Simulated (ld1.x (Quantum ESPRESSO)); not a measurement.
Before and after: TM potential for uranium

uranium (U), norm-conserving Troullier–Martins (Kleinman–Bylander form), made with ld1.x (Quantum ESPRESSO) 7.5 (PBE, scalar-relativistic). Core [Xe] 4f14 5d10, reference 5f3 6s2 6p6 6d1 7s1.5 7p0 (charge +0.5). Waves: 6p (bound): rc 2.20 bohr; 6d (bound): rc 3.30 bohr; 5f (bound): rc 1.05 bohr; 6s (bound): rc 1.50 bohr. Local part: the s channel. Core correction: none.

Occupied shells without a wave of their own: 7s. They enter only through the test configuration that unscreens the potential.

Change: all radii scaled by about 0.91 (s 1.36, p 2.00, d 3.00, f 0.96 bohr).

Cutoffs: the cutoffs (Ry, on a coarse ladder) from which the occupation-weighted sum of valence levels, in a spherical-Bessel basis at the reference potential, stays within 10 and 1 mRy of its value at 400 Ry; they do not see the model core or the augmentation charge, which bear on the density cutoff. Errors are all-electron minus pseudo energies relative to the spin-unpolarised reference configuration.

What does the change do?

The potential gets harder (160 Ry and 180 Ry → 200 Ry and 230 Ry); of the 6 tests that both files solve, the error grows in 6 and shrinks in 0 by more than 15 % and 0.3 meV (median size 85.5 → 114.8 meV); neither file shows a bound ghost at the reference potential, the only one tested. A smaller radius makes the pseudo-wave follow the all-electron one further in, where it bends more sharply, so more plane waves are needed. That the errors move this way runs against the usual rule that smaller radii transfer better.

```tsv
quantity	base	changed
cutoff, loose	160 Ry	200 Ry
cutoff, tight	180 Ry	230 Ry
loose cutoff by channel (10 mRy a level)	p 21 Ry, d 8 Ry, f 140 Ry, s 45 Ry	p 21 Ry, d 8 Ry, f 180 Ry, s 50 Ry
bound ghosts	none	none
largest miss of a reference level, eV	0.07	0.10
tests counted (converged, no solver errors)	6 of 7	6 of 7
error for 5f3 6s2 6p6 6d1 7s2 7p0, meV [ΔE -2.72 eV]	+34	+46
error for 5f3 6s2 6p6 6d1 7s1 7p0, meV [ΔE 3.99 eV]	-44	-59
error for 5f3 6s2 6p6 6d1 7s0 7p0, meV [ΔE 16.03 eV]	-167	-227
error for 5f3 6s2 6p6 6d0 7s0 7p0, meV [ΔE 34.18 eV]	-228	-307
error for 5f3 6s2 6p5 6d1 7s2 7p0, meV [ΔE 24.87 eV]	+19	+40
error for 5f3 6s2 6p6 6d2 7s0 7p0, meV [ΔE 5.50 eV]	-127	-170
```

Base: Tests not counted: 5f4 6s2 6p6 6d0 7s2 7p0 (pseudo-atom not self-consistent, printed error -1369 eV). The 7s level has no wave, so the channel is fitted at the deeper level alone: the likely source of the large errors. Changed file: Tests not counted: 5f4 6s2 6p6 6d0 7s2 7p0 (solver errors, printed error -1351 eV). The 7s level has no wave, so the channel is fitted at the deeper level alone: the likely source of the large errors.

Time and hardware: of two timed runs behind this, the shorter took 3.1 s of wall time and the longer 4.3 s, on one thread (processor not recorded).
